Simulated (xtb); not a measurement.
xtb was given this input:
```
$ xtb mol.xyz --gfn 0 --chrg 1 --json

# file mol.xyz
4

Ge     0.00000000    -0.00000000     0.00000000
H     -0.88971183    -1.24841201     0.02427913
H     -0.63613082     1.39498595     0.00780546
H      1.52584266    -0.14657395    -0.03208459
```

What does this run give for the HOMO-LUMO gap, total energy?


The HOMO-LUMO gap comes out as 5.35 eV and the total energy comes out as -1.9620 Eh.
